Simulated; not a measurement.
Breaking the Ga1–H2 bond in GaH3 (SMILES [GaH3]) (multiplicity 1 held, fragments rigid). Energies count from the point at 1.570 Å.
Geometry at that point (charge 0, multiplicity 1):
```
atom    x (Å)    y (Å)    z (Å)
----  -------  -------  -------
Ga     0.0000   0.0000   0.0000
H      1.5659  -0.1090  -0.0205
H     -0.8774  -1.3017   0.0061
H     -0.6885   1.4107   0.0144
```

Restricted levels (R-, RO-) in cc, def2 and unpolarised 6-31G sets keep to the state of the molecule at rest. Active spaces are followed from a long bond inwards. Curves can end on different states.

Frozen-core correlation. Filled d and f shells under p-block atoms count as core.

The values were computed with an electronic-structure code. Each number belongs to the level named beside it.

R-PBE/cc-pVTZ gives 104.78 kcal/mol for the energy at R = 5.024 Å.

Problem. Where do these levels fall relative to PBE: R-r2SCAN/cc-pVTZ, R-wB97X-V/cc-pVTZ, R-MP2/cc-pVTZ, R-CCSD(T)/cc-pVTZ, SC-NEVPT2 on CASSCF(2,2)/cc-pVTZ, FIC-MRCISD+Q on CASSCF(2,2)/cc-pVTZ.

Solution. R-r2SCAN/cc-pVTZ 9.38; R-wB97X-V/cc-pVTZ 38.66; R-MP2/cc-pVTZ 12.35; R-CCSD(T)/cc-pVTZ -29.30; SC-NEVPT2 on CASSCF(2,2)/cc-pVTZ -24.51; FIC-MRCISD+Q on CASSCF(2,2)/cc-pVTZ -21.24 kcal/mol. 3 of 6 lie above PBE; the widest gap is to R-wB97X-V/cc-pVTZ. With the bond stretched this far, CCSD(T) on a closed-shell reference breaks down: its value, here below both multireference levels, reflects a failure of the method and is not the bond's true energy.

Doubts at one or more of the structures used: a restricted determinant that unrestricted orbitals would lower (R-PBE/cc-pVTZ, R-r2SCAN/cc-pVTZ, R-wB97X-V/cc-pVTZ, R-MP2/cc-pVTZ, R-CCSD(T)/cc-pVTZ); other coupled-cluster roots lie near (R-CCSD(T)/cc-pVTZ); T1 above 0.05 (R-CCSD(T)/cc-pVTZ).
